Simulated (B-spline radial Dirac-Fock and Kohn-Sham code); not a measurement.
These are calculated numbers from a B-spline atomic structure program; the model is Dirac-Fock ΔSCF + Breit + QED. The model has no electron correlation.

Question: An atom or ion in its tabulated ground configuration has these computed binding energies (the last is its least bound level). Which is it?

```
level  binding energy (eV)
   1s             122733.8
3p3/2               5482.7
3d3/2               4888.1
   4s               2443.0
4f7/2               1298.0
   5s               1131.2
   5p               1008.1
```

Answer: Pu³¹⁺: Z = 94 with 63 electrons, [Kr] 4d10 4f14 5s2 5p1. The hydrogen-like estimate √(E/Ry) = 95.0 for the K level lies 1.0 above Z (screening lowers it, relativity raises it); the outermost level, at 1008.1 eV, points to the charge.

Question: Identify the element and charge state from the binding energies below (tabulated ground configuration; the least bound level is included).

| level | binding energy (eV) |
| --- | --- |
| 1s | 48101.9 |
| 2p1/2 | 8555.3 |
| 2p3/2 | 7956.9 |
| 3s | 2895.4 |
| 3p3/2 | 2585.2 |
| 3d3/2 | 2282.9 |
| 4s | 1332.3 |

Answer: Sm³²⁺: Z = 62 with 30 electrons, [Ar] 3d10 4s2. The hydrogen-like estimate √(E/Ry) = 59.5 for the K level lies 2.5 below Z (screening lowers it, relativity raises it); the outermost level, at 1332.3 eV, points to the charge.

Question: An atom or ion in its tabulated ground configuration has these computed binding energies (the last is its least bound level). Which is it?

```csv
level,binding energy (eV)
1s,139131.8
2p3/2,24033.7
3s,10689.7
3d3/2,8423.5
3d5/2,8172.1
4s,5189.8
4p,4723.8
```

Answer: Cf⁶⁵⁺: Z = 98 with 33 electrons, [Ar] 3d10 4s2 4p3. The hydrogen-like estimate √(E/Ry) = 101.1 for the K level lies 3.1 above Z (screening lowers it, relativity raises it); the outermost level, at 4723.8 eV, points to the charge.

Question: Identify the element and charge state from the binding energies below (tabulated ground configuration; the least bound level is included).

| level | binding energy (eV) |
| --- | --- |
| 1s | 28128.9 |
| 2s | 6163.0 |
| 2p | 5814.7 |

Answer: Ag³⁸⁺: Z = 47 with 9 electrons, [He] 2s2 2p5. The hydrogen-like estimate √(E/Ry) = 45.5 for the K level lies 1.5 below Z (screening lowers it, relativity raises it); the outermost level, at 5814.7 eV, points to the charge.

Question: Identify the element and charge state from the binding energies below (tabulated ground configuration; the least bound level is included).

| level | binding energy (eV) |
| --- | --- |
| 2p1/2 | 8011.0 |
| 3p1/2 | 1773.1 |
| 3p3/2 | 1629.7 |
| 3d5/2 | 1267.9 |
| 4p1/2 | 390.8 |
| 4d5/2 | 224.3 |
| 4f | 78.15 |

Answer: Gd⁵⁺: Z = 64 with 59 electrons, [Kr] 4d10 4f6 5s2 5p5.
